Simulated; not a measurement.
Nudged elastic band run: Ti4CSe8O

Input:

```yaml
crystal:
  lattice:
    - [7.08, 0.0, 0.0]
    - [-3.54, 6.13146, 0.0]
    - [0.0, 0.0, 13.9]
  atoms:
    - { symbol: Ti, position: [0.03448363, 0.03430197, 0.16940399] }
    - { symbol: Se, position: [0.36785976, 0.20116524, 0.28023581] }
    - { symbol: Se, position: [0.20147262, 0.36757146, 0.05832729] }
    - { symbol: Ti, position: [0.03400944, 0.53489941, 0.16818389] }
    - { symbol: Se, position: [0.36684515, 0.70056319, 0.27953137] }
    - { symbol: Se, position: [0.20166657, 0.86864892, 0.0581284] }
    - { symbol: Ti, position: [0.53462098, 0.03427098, 0.16960676] }
    - { symbol: Se, position: [0.86859263, 0.20229473, 0.27950902] }
    - { symbol: Se, position: [0.70047821, 0.36748283, 0.05813058] }
    - { symbol: Ti, position: [0.53498756, 0.53476713, 0.16943418] }
    - { symbol: Se, position: [0.86809716, 0.70094468, 0.27979505] }
    - { symbol: Se, position: [0.70108705, 0.86793052, 0.05860625] }
    - { symbol: C, position: [0.657289, -0.08777213, 0.48763515] }
    - { symbol: O, position: [0.57959704, -0.00833871, 0.53095397] }
basis:
  ecutwfc: 420.0
kpoints:
  mp_grid: { grid: [4, 4, 1] }
hamiltonian:
  xc: pbe
  dispersion: d3bj
scf:
  occupations: { method: fermi_dirac, width: 0.05 }
  lower_state_search: "off"
neb:
  images: 7
  f_tol: 0.05
  initial_path: idpp
  max_iterations: 22
  final_atoms:
    - { symbol: Ti, position: [0.0106664, 0.02431836, 0.16671085] }
    - { symbol: Se, position: [0.35761708, 0.1753311, 0.27369947] }
    - { symbol: Se, position: [0.20031034, 0.35015517, 0.05141246] }
    - { symbol: Ti, position: [0.0106664, 0.48634804, 0.16671085] }
    - { symbol: Se, position: [0.35761707, 0.68228597, 0.27369947] }
    - { symbol: Se, position: [0.19040604, 0.84520302, 0.05915675] }
    - { symbol: Ti, position: [0.55254148, 0.02627074, 0.16508646] }
    - { symbol: Se, position: [0.71849381, 0.1092469, 0.46035667] }
    - { symbol: Se, position: [0.68878063, 0.35077486, 0.05039229] }
    - { symbol: Ti, position: [0.52202918, 0.51101459, 0.16825768] }
    - { symbol: Se, position: [0.86330929, 0.68165464, 0.27421313] }
    - { symbol: Se, position: [0.68878063, 0.83800575, 0.05039229] }
    - { symbol: C, position: [0.98168175, 0.24084087, 0.42540196] }
    - { symbol: O, position: [0.85709981, 0.1785499, 0.21235138] }
  order_check: false
```

Run as:

```bash
$ dft run input.yaml --threads 4 --pin off --max-ram 10240MiB --backend cpu --events-out ev --progress --plain --runs-dir out
```

Output, in part (warnings, iteration lines):

```
NEB end point (image 0): max|allowed force component| = 1.954e-3 eV/Å (the criterion of neb.relax_end_points is 1.000e-2)
NEB iter   1: max|band force component| = 1.049e1 eV/Å  barrier→ = 11.6822 eV  barrier← = 9.4619 eV  Δτ_max = 0.2000 Å  (88 SCF iters)
NEB iter   2: max|band force component| = 9.678e0 eV/Å  barrier→ = 9.1593 eV  barrier← = 6.9390 eV  Δτ_max = 0.2000 Å  (73 SCF iters)
NEB iter   3: max|band force component| = 8.704e0 eV/Å  barrier→ = 7.8322 eV  barrier← = 5.6120 eV  Δτ_max = 0.1018 Å  (70 SCF iters)
NEB iter   4: max|band force component| = 3.407e0 eV/Å  barrier→ = 7.2357 eV  barrier← = 5.0154 eV  Δτ_max = 0.1006 Å  (65 SCF iters)
NEB iter   5: max|band force component| = 2.575e0 eV/Å  barrier→ = 6.7498 eV  barrier← = 4.5295 eV  Δτ_max = 0.1004 Å  (62 SCF iters)
NEB iter   6: max|band force component| = 2.744e0 eV/Å  barrier→ = 6.3194 eV  barrier← = 4.0991 eV  Δτ_max = 0.1006 Å  (63 SCF iters)
NEB iter   7: max|band force component| = 3.227e0 eV/Å  barrier→ = 6.1280 eV  barrier← = 3.9077 eV  Δτ_max = 0.0502 Å  (71 SCF iters)
NEB iter   8: max|band force component| = 1.847e0 eV/Å  barrier→ = 6.1191 eV  barrier← = 3.8989 eV  Δτ_max = 0.1003 Å  (62 SCF iters)
NEB iter   9: max|band force component| = 1.523e0 eV/Å  barrier→ = 6.4566 eV  barrier← = 4.2363 eV  Δτ_max = 0.1003 Å  (67 SCF iters)
NEB iter  10: max|band force component| = 8.176e-1 eV/Å  barrier→ = 6.4417 eV  barrier← = 4.2214 eV  Δτ_max = 0.2000 Å  (70 SCF iters)
NEB iter  11: max|band force component| = 1.073e0 eV/Å  barrier→ = 6.0511 eV  barrier← = 3.8308 eV  Δτ_max = 0.2000 Å  (74 SCF iters)
NEB iter  12: max|band force component| = 3.157e0 eV/Å  barrier→ = 5.5372 eV  barrier← = 3.3169 eV  Δτ_max = 0.0998 Å  (77 SCF iters)
NEB iter  13: max|band force component| = 2.783e0 eV/Å  barrier→ = 5.0826 eV  barrier← = 2.8623 eV  Δτ_max = 0.1024 Å  (66 SCF iters)
NEB iter  14: max|band force component| = 2.388e0 eV/Å  barrier→ = 4.6644 eV  barrier← = 2.4441 eV  Δτ_max = 0.0515 Å  (64 SCF iters)
NEB iter  15: max|band force component| = 2.493e0 eV/Å  barrier→ = 4.4494 eV  barrier← = 2.2291 eV  Δτ_max = 0.0510 Å  (59 SCF iters)
NEB iter  16: max|band force component| = 2.595e0 eV/Å  barrier→ = 4.2318 eV  barrier← = 2.0115 eV  Δτ_max = 0.0511 Å  (63 SCF iters)
NEB iter  17: max|band force component| = 2.419e0 eV/Å  barrier→ = 4.1250 eV  barrier← = 1.9048 eV  Δτ_max = 0.0512 Å  (59 SCF iters)
NEB iter  18: max|band force component| = 2.138e0 eV/Å  barrier→ = 4.0357 eV  barrier← = 1.8154 eV  Δτ_max = 0.1044 Å  (55 SCF iters)
NEB iter  19: max|band force component| = 1.764e0 eV/Å  barrier→ = 3.8582 eV  barrier← = 1.6380 eV  Δτ_max = 0.2000 Å  (59 SCF iters)
NEB iter  20: max|band force component| = 1.573e0 eV/Å  barrier→ = 3.5408 eV  barrier← = 1.3206 eV  Δτ_max = 0.2000 Å  (68 SCF iters)
NEB iter  21: max|band force component| = 3.777e0 eV/Å  barrier→ = 3.4509 eV  barrier← = 1.2306 eV  Δτ_max = 0.0992 Å  (66 SCF iters)
NEB iter  22: max|band force component| = 1.738e0 eV/Å  barrier→ = 3.2322 eV  barrier← = 1.0120 eV  Δτ_max = 0.0986 Å  (62 SCF iters)
Error: NEB band did not converge after 22 iterations: max|band force component| = 1.74e0 eV/Å (threshold 5.0e-2); raise `neb.max_iterations` in a new run, which can start from the last band evaluated (`neb.initial_path`, with `crystal.atoms` and `neb.final_atoms` set to its first and last images), …
```

The run ended unconverged. The band didn't meet its force threshold, so its energies are provisional: the largest band force was still 1.74 eV/Å, and over the last iterations the top moved between 3.23 and 3.54 eV. Neighbouring images lie up to 1.6 Å apart, so the band is torn or far too coarse. Limits of this set-up: coarse k mesh, slab without dipole correction, a typed lattice constant that wasn't relaxed here.

Final band (atoms are numbered from 1 in the order of the input):

| image | path coordinate (Å) | energy (eV) | Ti1–Se8 (Å) | Ti4–Se8 (Å) | Ti7–Se8 (Å) |
| --- | --- | --- | --- | --- | --- |
| 0 | 0.00 | 0.00 | 2.56 | 2.56 | 2.55 |
| 1 | 1.64 | 0.02 | 2.55 | 2.57 | 2.55 |
| 2 | 3.29 | 0.03 | 2.54 | 2.58 | 2.54 |
| 3 | 4.93 | 0.06 | 2.52 | 2.65 | 2.50 |
| 4 | 6.57 | 2.07 | 2.85 | 4.02 | 2.38 |
| 5 | 8.20 | 3.23 | 4.41 | 4.86 | 3.14 |
| 6 | 9.78 | 2.69 | 5.01 | 5.63 | 4.28 |
| 7 | 11.33 | 2.41 | 5.03 | 5.30 | 4.24 |
| 8 | 12.89 | 2.22 | 4.75 | 4.75 | 4.23 |

Time of the run: 33 min on 4 threads of Intel(R) Xeon(R) Platinum 8488C (Sapphire Rapids), with other jobs on the host, peak memory 4.4 GiB.
